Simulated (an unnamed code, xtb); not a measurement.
One start relaxed at several levels (xtb for GFN2-xTB, else the unnamed code in def2-TZVP; the unnamed code runs restricted): C2H6OSi2, drawn as C=C[Si@@H]1O[SiH2]1.

```xyz
11

C     -0.8589    -1.0699     1.3183
Si    -0.3668     1.4527    -1.3417
O      0.8658     1.5193    -0.1440
Si     0.9771    -0.1428    -0.5770
C      0.3784    -1.1817     0.8331
H     -1.1754    -1.7006     2.1426
H     -1.5655    -0.3585     0.9051
H      0.0617     2.1769    -2.5475
H     -1.6873     1.6103    -0.7146
H      2.3122    -0.3968    -1.1378
H      1.0588    -1.9091     1.2635
```
Charge 0, spin multiplicity 1.

Bonds are judged by distance (1.2 times the sum of covalent radii, 1.32 for bridging hydrogen, 1.5 where pieces are held stiffly; atoms across a flat four-ring of two O, N, S or halogen bridges, and doubly bridged s-block atoms, are not joined).

| level | first stationary point | lowering from it (kcal/mol) | final structure | point group | C–C bonds (Å) | C–Si bonds (Å) | O–Si bonds (Å) | lowest mode (cm⁻¹) | rough cost (core-s, shared machine) |
|---|---|---|---|---|---|---|---|---|---|
| GFN2-xTB | minimum | 0.0 | same bonds | C1 | 1.326 | 1.872 | 1.691 to 1.708 | 70 | - |
| PBE | minimum | 0.0 | same bonds | C1 | 1.342 | 1.854 | 1.713 to 1.723 | 92 | 400 |
| PBE0 | minimum | 0.0 | same bonds | C1 | 1.332 | 1.845 | 1.691 to 1.701 | 95 | 800 |

GFN2-xTB: Another start of this set ends 22.3 kcal/mol lower at this level (C1=C[SiH2][SiH2]O1; Cs).
PBE: Another start of this set ends 3.18 kcal/mol lower at this level (C1=C[SiH2][SiH2]O1; Cs).
PBE0: Another start of this set ends 4.75 kcal/mol lower at this level (C1=C[SiH2][SiH2]O1; Cs).
